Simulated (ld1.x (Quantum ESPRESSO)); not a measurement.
## Logarithmic derivatives: bromine (Br), TM

| Property | Result |
| --- | --- |
| Element | Br |
| Generator | ld1.x (Quantum ESPRESSO) 7.5 |
| Type | norm-conserving Troullier–Martins (Kleinman–Bylander form) |
| Functional | PBE |
| Relativity | scalar-relativistic |
| Frozen core | [Ne] 3s2 |
| Valence charge | 23 |
| Reference configuration | 3p6 3d10 4s2 4p4 (charge +1) |
| Partial waves | 4s (bound): rc 1.15 bohr; 3p (bound): rc 0.85 bohr; 3d (bound): rc 0.50 bohr; 4f channel at 0.25 Ry: rc 1.00 bohr |
| Local potential | all-electron potential smoothed inside 0.45 bohr (lloc = -2) |
| Core correction | none |

Occupied shells without a wave of their own: 4p. They enter only through the test configuration that unscreens the potential.

The phase is arctan(r·u′/u) with u = r·R(r), unwrapped; energies in Ry, scanned from -16 to 5 Ry. A pole is an energy at which the radial function vanishes at the test radius. The pseudo phase is shifted by a multiple of π to meet the all-electron one at the reference energy, and phase errors are pseudo minus all-electron; the curves can meet again beyond the range given. Levels narrower than the energy grid can be missing from the lists of poles.

For each channel, where are the poles, and over which energies does the pseudopotential scatter like the atom?

```csv
channel,radius (bohr),reference energy (Ry),"poles, all-electron","poles, pseudo",unbroken range about the reference energy with phases within 0.05 rad,phase error 1 Ry above the reference energy (rad)
s,1.25,-2.23,none,none,below -0.3,-0.011
p,1.25,-13.58,-13.19,-13.19,below 0.8,-0.000
d,1.25,-5.73,-5.08,-5.08,the whole range,+0.000
f,1.25,0.25,none,none,the whole range,+0.000
```

A Bessel basis up to 400 Ry misses an occupied level by 0.29 Ry, so cutoffs were not judged. Note: ghost state, extra bound levels that the all-electron valence spectrum of the same l lacks: s at -473.7 eV (other channels not judged).

Phases in the f channel:

```json
{"E (Ry)": "-16.00", "all-electron": "1.388", "pseudo": "1.388"}
{"E (Ry)": "-15.04", "all-electron": "1.383", "pseudo": "1.383"}
{"E (Ry)": "-14.08", "all-electron": "1.378", "pseudo": "1.378"}
{"E (Ry)": "-13.12", "all-electron": "1.372", "pseudo": "1.372"}
{"E (Ry)": "-12.16", "all-electron": "1.366", "pseudo": "1.366"}
{"E (Ry)": "-11.20", "all-electron": "1.360", "pseudo": "1.360"}
{"E (Ry)": "-10.24", "all-electron": "1.353", "pseudo": "1.353"}
{"E (Ry)": "-9.28", "all-electron": "1.345", "pseudo": "1.345"}
{"E (Ry)": "-8.32", "all-electron": "1.336", "pseudo": "1.336"}
{"E (Ry)": "-7.36", "all-electron": "1.326", "pseudo": "1.326"}
{"E (Ry)": "-6.40", "all-electron": "1.315", "pseudo": "1.315"}
{"E (Ry)": "-5.44", "all-electron": "1.302", "pseudo": "1.302"}
{"E (Ry)": "-4.48", "all-electron": "1.287", "pseudo": "1.287"}
{"E (Ry)": "-3.52", "all-electron": "1.270", "pseudo": "1.270"}
{"E (Ry)": "-2.56", "all-electron": "1.249", "pseudo": "1.249"}
{"E (Ry)": "-1.60", "all-electron": "1.224", "pseudo": "1.224"}
{"E (Ry)": "-0.64", "all-electron": "1.193", "pseudo": "1.194"}
{"E (Ry)": "0.32", "all-electron": "1.154", "pseudo": "1.154"}
{"E (Ry)": "1.28", "all-electron": "1.103", "pseudo": "1.103"}
{"E (Ry)": "2.24", "all-electron": "1.032", "pseudo": "1.032"}
{"E (Ry)": "3.20", "all-electron": "0.930", "pseudo": "0.930"}
{"E (Ry)": "4.16", "all-electron": "0.771", "pseudo": "0.772"}
```

Timing: the calculation behind this took 4.7 s of wall time on one thread (processor not recorded).
